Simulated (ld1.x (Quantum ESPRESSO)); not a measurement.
## LDA (PZ) TM dataset for W, scalar-relativistic all-electron reference.

```
Element                 : tungsten
Generator               : ld1.x (Quantum ESPRESSO) 7.5
Type                    : norm-conserving Troullier–Martins (Kleinman–Bylander form)
Functional              : LDA (PZ)
Relativity              : scalar-relativistic
Frozen core             : [Kr] 4d10 4f14
Valence charge          : 14
Reference configuration : 5s2 5p6 5d4 6s2 6p0
Partial waves           : 5s (bound): rc 1.25 bohr; 5p (bound): rc 2.05 bohr; 5f channel at 0.45 Ry: rc 1.75 bohr; 5d (bound): rc 2.05 bohr
Local potential         : the d channel
Core correction         : Bessel-smoothed model core, default radius (core density twice the valence density)
```

Occupied shells without a wave of their own: 6s. They enter only through the test configuration that unscreens the potential, and ld1.x also counts them in the model core charge.

All-electron outer shells of the reference configuration (LDA (PZ), scalar-relativistic, ld1.x):

| shell | level (eV) | outermost node (bohr) | outermost maximum (bohr) |
| --- | --- | --- | --- |
| 4d | -238.26 | 0.22 | 0.45 |
| 5s | -79.30 | 0.53 | 0.96 |
| 5p | -43.38 | 0.57 | 1.09 |
| 4f | -33.46 | – | 0.43 |
| 6s | -5.91 | 1.28 | 2.64 |
| 5d | -4.68 | 0.63 | 1.50 |
| 6p | -1.47 | 1.54 | 3.75 |

Is a potential produced?

No. ld1.x (Quantum ESPRESSO) 7.5 stopped with "run_pseudo: Errors in PS-KS equation": the pseudo-atom solver did not find the valence states with the expected number of nodes, which is the usual sign of a ghost state. Before that it printed "Warning: n=2, l=0 expected 1 nodes, found 2".

The calculation behind this lasted 0.97 s of wall time on one thread (processor not recorded).
